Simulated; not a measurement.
Reactions of `[SiH3][SiH2][O][SnH3]`.

Gas-phase electronic energies from the program, PBE0-D4/def2-TZVP geometries. CBS: MP2 limit from def2 TZ/QZ plus the TZ coupled-cluster correction, frozen cores. This one scheme is used for every species. DFT in def2-TZVPP. B3LYP here is the variant with VWN-RPA as its local correlation; programs differ in this. def2 core potentials past Kr. For Sn outer-core shells are correlated without core-valence functions, which leaves a few kJ/mol of doubt a bond. Each species was taken in one conformer, which may not be the lowest.

| reaction | CCSD(T)/CBS(def2) (kcal/mol) |
| --- | --- |
| `[SiH3][SiH2][O][SnH3]` + `F[SiH2]N[SiH3]` → `[SiH3][NH][SnH3]` + `F[SiH2]O[SiH2][SiH3]` | -3.9 |
| `[SiH3][SiH2][O][SnH3]` + `FC[SiH3]` → `FC([SiH3])[SiH2][SiH3]` + `[OH][SnH3]` | 27.1 |
| `[SiH3][SiH2][O][SnH3]` + `OBO` → `OBO[SiH2][SiH3]` + `[OH][SnH3]` | ? |
| `[SiH3][SiH2][O][SnH3]` + CH₃OH → `O[CH2][SnH3]` + `O[SiH2][SiH3]` | 17.9 |
| `[SiH3][SiH2][O][SnH3]` + `C=C=CF` → `C=C=[C](F)[SnH3]` + `O[SiH2][SiH3]` | ? |
| `[SiH3][SiH2][O][SnH3]` + `CCBS` → `CCBS[SiH3]` + `[SiH3][O][SnH3]` | -13.0 |
| `[SiH3][SiH2][O][SnH3]` + `[NH2][AlH][OH]` → `[NH2][AlH][O][SiH2][SiH3]` + `[OH][SnH3]` | -0.6 |
| `[SiH3][SiH2][O][SnH3]` + `[CH3][AlH][SiH3]` → `[SiH3][AlH][SnH3]` + `CO[SiH2][SiH3]` | 20.5 |
| `[SiH3][SiH2][O][SnH3]` + `O[SiH2]N[SiH3]` → `[SiH3]N[SiH2]O[SiH3]` + `[SiH3][O][SnH3]` | ? |
| `[SiH3][SiH2][O][SnH3]` + `CNB(C)Cl` → `CNB(C)[SiH3]` + `Cl[SiH2][O][SnH3]` | -3.0 |

Problem. Fill in the missing values. (Best estimate.)

Solution. The program gave: `[SiH3][SiH2][O][SnH3]` + `OBO` → `OBO[SiH2][SiH3]` + `[OH][SnH3]`: +5.0 kcal/mol; `[SiH3][SiH2][O][SnH3]` + `C=C=CF` → `C=C=[C](F)[SnH3]` + `O[SiH2][SiH3]`: +12.2 kcal/mol; `[SiH3][SiH2][O][SnH3]` + `O[SiH2]N[SiH3]` → `[SiH3]N[SiH2]O[SiH3]` + `[SiH3][O][SnH3]`: -26.0 kcal/mol.

Largest T1 diagnostic: 0.014, for `[SiH3][AlH][SnH3]`.

Wall times of runs on species here (6 to 15 atoms): PBE0-D4/def2-TZVPP single point (27 runs), 0.8 to 5.5 s each on 2 to 4 threads, plus one NVIDIA H100 GPU for 2 of the runs; PBE0-D4/def2-TZVP vibrational analysis (18 runs), 21 s to 4.3 min each on 2 to 4 threads, plus one NVIDIA H100 GPU for one of the runs. They ran on various AMD EPYC, Arm Neoverse and Intel Xeon processors (where recorded). Some hosts and some GPUs were shared with other jobs. The program was a development build.
